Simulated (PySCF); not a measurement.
Someone meant to run PySCF with HF/STO-3G on C5H12BO3 (SMILES [CH2]OB(OCC)OCC), doublet, geometry from GFN2-xTB.

The PySCF input:
```python
from pyscf import gto, scf

mol = gto.M(
    atom='''
C    -1.03860759    1.91419682   -0.31567996
O     0.08360885    1.15555103   -0.21099941
B     0.16433080   -0.19085505    0.08112936
O    -0.84249619   -1.08808423   -0.04347704
C    -2.15255182   -0.80219006   -0.48384119
C    -3.14863721   -0.91003125    0.66545088
O     1.35424095   -0.70729493    0.47196496
C     2.51842351    0.08727200    0.60970967
C     3.19776692    0.33070359   -0.73294727
H    -0.94254242    2.75033820   -0.98649515
H    -1.67756914    1.99470746    0.54920480
H    -2.18804327    0.21363643   -0.91784588
H    -2.39126407   -1.53617266   -1.26196574
H    -2.91693798   -0.17737960    1.43467962
H    -3.09613747   -1.90117913    1.10776057
H    -4.15602718   -0.73392545    0.29805269
H     2.26380272    1.04683893    1.07499839
H     3.18175628   -0.47177334    1.27714326
H     2.53240319    0.89213664   -1.38339001
H     3.43240031   -0.61839350   -1.20752078
H     4.11531342    0.89435972   -0.58632963
''',
    basis='sto-3g',
    spin=3,
    verbose=4,
)

mf = scf.UHF(mol)
mf.kernel()
mf.analyze()
```

It wrote (shortened):

```
PySCF version 2.14.0

[INPUT] verbose = 4
[INPUT] num. atoms = 21
[INPUT] num. electrons = 71
[INPUT] charge = 0
[INPUT] spin (= nelec alpha-beta = 2S) = 3
[INPUT] symmetry False subgroup None
[INPUT] Mole.unit = angstrom
[INPUT] Symbol           X                Y                Z      unit          X                Y                Z       unit  Magmom
[...]
nuclear repulsion = 467.640119347725
number of shells = 39
number of NR pGTOs = 171
number of NR cGTOs = 57
basis = sto-3g
ecp = {}

******** <class 'pyscf.scf.uhf.UHF'> ********
method = UHF
initial guess = minao
damping factor = 0
level_shift factor = 0
DIIS = <class 'pyscf.scf.diis.CDIIS'>
diis_start_cycle = 1
diis_space = 8
diis_damp = 0
SCF conv_tol = 1e-09
SCF conv_tol_grad = None
SCF max_cycles = 50
direct_scf = True
direct_scf_tol = 1e-13
number electrons alpha = 37  beta = 34
Set gradient conv threshold to 3.16228e-05
init E= -441.856400446611

cycle= 1 E= -439.388355263657  delta_E= 2.47  |g|= 0.545  |ddm|= 4.12

cycle= 2 E= -439.664018489594  delta_E= -0.276  |g|= 0.273  |ddm|= 1.04

cycle= 3 E= -439.715029059247  delta_E= -0.051  |g|= 0.0776  |ddm|= 0.364
cycle= 4 E= -439.726989052371  delta_E= -0.012  |g|= 0.0261  |ddm|= 0.212
cycle= 5 E= -439.728407447457  delta_E= -0.00142  |g|= 0.0105  |ddm|= 0.0727
cycle= 6 E= -439.728595282156  delta_E= -0.000188  |g|= 0.00485  |ddm|= 0.0273
cycle= 7 E= -439.72864256907  delta_E= -4.73e-05  |g|= 0.00222  |ddm|= 0.0146
cycle= 8 E= -439.728661414134  delta_E= -1.88e-05  |g|= 0.00156  |ddm|= 0.00986
cycle= 9 E= -439.728670964792  delta_E= -9.55e-06  |g|= 0.00143  |ddm|= 0.00577
cycle= 10 E= -439.728683660229  delta_E= -1.27e-05  |g|= 0.00155  |ddm|= 0.00805
cycle= 11 E= -439.728683505493  delta_E= 1.55e-07  |g|= 0.00156  |ddm|= 0.000324
cycle= 12 E= -439.728678476416  delta_E= 5.03e-06  |g|= 0.00137  |ddm|= 0.00408
cycle= 13 E= -439.728671665701  delta_E= 6.81e-06  |g|= 0.000746  |ddm|= 0.0145
cycle= 14 E= -439.728674826416  delta_E= -3.16e-06  |g|= 0.000348  |ddm|= 0.00975
cycle= 15 E= -439.728675358113  delta_E= -5.32e-07  |g|= 0.000158  |ddm|= 0.00597
cycle= 16 E= -439.728675402413  delta_E= -4.43e-08  |g|= 7.12e-05  |ddm|= 0.00234
cycle= 17 E= -439.728675408564  delta_E= -6.15e-09  |g|= 3.88e-05  |ddm|= 0.000908
cycle= 18 E= -439.728675415049  delta_E= -6.49e-09  |g|= 2.22e-05  |ddm|= 0.000292
cycle= 19 E= -439.728675418927  delta_E= -3.88e-09  |g|= 1.18e-05  |ddm|= 0.000205
[...]
converged SCF energy = -439.728675420185  <S^2> = 3.7675055  2S+1 = 4.0087432
Total Energy =                        -439.728675420185425
[...]
spin_pop of  16 H 1s        0.01333
spin_pop of  17 H 1s        0.00547
spin_pop of  18 H 1s       -0.00251
spin_pop of  19 H 1s       -0.00240
spin_pop of  20 H 1s       -0.00174
 ** Mulliken Spin Density (per atom)  **
spin density of  0 C =      0.97314
spin density of  1 O =      0.12782
spin density of  2 B =      0.72174
spin density of  3 O =      0.66264
spin density of  4 C =     -0.04462
spin density of  5 C =      0.03209
spin density of  6 O =      0.62929
spin density of  7 C =     -0.06430
spin density of  8 C =      0.03623
spin density of  9 H =     -0.05225
spin density of  10 H =     -0.03950
spin density of  11 H =     -0.00697
spin density of  12 H =      0.01773
spin density of  13 H =     -0.00218
spin density of  14 H =     -0.00158
spin density of  15 H =     -0.00144
spin density of  16 H =      0.01333
spin density of  17 H =      0.00547
spin density of  18 H =     -0.00251
spin density of  19 H =     -0.00240
spin density of  20 H =     -0.00174
 ** Mulliken pop alpha/beta on meta-lowdin orthogonal AOs **
 ** Mulliken pop       alpha | beta **
In total            37.00000 | 34.00000
 ** Mulliken atomic charges   ( Nelec_alpha | Nelec_beta ) **
charge of  0C =     -0.03837  (     3.50575      2.53261 )
charge of  1O =     -0.20859  (     4.16820      4.04038 )
charge of  2B =     -0.22139  (     2.97156      2.24982 )
charge of  3O =      0.03178  (     4.31543      3.65279 )
charge of  4C =      0.06189  (     2.94675      2.99137 )
charge of  5C =     -0.10388  (     3.06799      3.03589 )
charge of  6O =      0.02145  (     4.30392      3.67463 )
charge of  7C =      0.07157  (     2.93207      2.99637 )
charge of  8C =     -0.10446  (     3.07035      3.03412 )
charge of  9H =      0.01062  (     0.46857      0.52081 )
charge of  10H =     -0.00118  (     0.48084      0.52034 )
charge of  11H =      0.05973  (     0.46665      0.47362 )
charge of  12H =      0.04441  (     0.48666      0.46893 )
charge of  13H =      0.04767  (     0.47508      0.47726 )
charge of  14H =      0.04502  (     0.47670      0.47828 )
charge of  15H =      0.04785  (     0.47536      0.47679 )
charge of  16H =      0.05312  (     0.48010      0.46678 )
charge of  17H =      0.03857  (     0.48345      0.47798 )
charge of  18H =      0.05639  (     0.47055      0.47306 )
charge of  19H =      0.04229  (     0.47765      0.48006 )
charge of  20H =      0.04553  (     0.47636      0.47811 )
Dipole moment(X, Y, Z, Debye): -0.32682, -0.96388,  0.12188
```

Q: Diagnose this run.

A: The spin was typed as 3, another state of the same parity. The run ends without an error, but with the wrong result: -439.72868 Eh against -440.04332 Eh for the correct input (197.4 kcal/mol). Signs: electrons (alpha, beta) 37, 34 in place of 36, 35; <S^2> 3.77 in place of 0.76. Mend: spin=1.
```diff
     basis='sto-3g',
-    spin=3,
+    spin=1,
 )
```
